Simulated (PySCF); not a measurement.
Cost against size for one kind of job: GIAO PBE0/pcSseg-1 NMR shielding, non-relativistic, gas phase (PySCF); work: shieldings, charges and field gradients. Hardware: one thread of an Intel Xeon at 2.50 GHz, no GPU, on a shared host. Times come from a shared host and carry two figures at best. Peak memory is the resident size of the whole Python process, interpreter and libraries included.

```json
{"species (SMILES)": "C[SiH2]/C=C(/F)B(F)F", "atoms": "14", "electrons": "70", "basis functions": "173", "SCF cycles": "14", "wall time": "?", "peak memory": "?"}
{"species (SMILES)": "BBS[SiH2]CC#CC", "atoms": "18", "electrons": "74", "basis functions": "200", "SCF cycles": "14", "wall time": "?", "peak memory": "?"}
{"species (SMILES)": "CB(C)B(P)CB(F)F", "atoms": "19", "electrons": "76", "basis functions": "210", "SCF cycles": "12", "wall time": "?", "peak memory": "?"}
{"species (SMILES)": "C=C(C)CN(C)[SiH2]S", "atoms": "21", "electrons": "80", "basis functions": "215", "SCF cycles": "14", "wall time": "1.8 min", "peak memory": "1.0 GiB"}
{"species (SMILES)": "C=CCCN(C)[SiH2]S", "atoms": "21", "electrons": "80", "basis functions": "215", "SCF cycles": "13", "wall time": "1.8 min", "peak memory": "1.0 GiB"}
```

Problem. Estimate the withheld figures.

Solution. `C[SiH2]/C=C(/F)B(F)F`: 62 s, 0.86 GiB; `BBS[SiH2]CC#CC`: 84 s, 1.0 GiB; `CB(C)B(P)CB(F)F`: 96 s, 0.94 GiB.
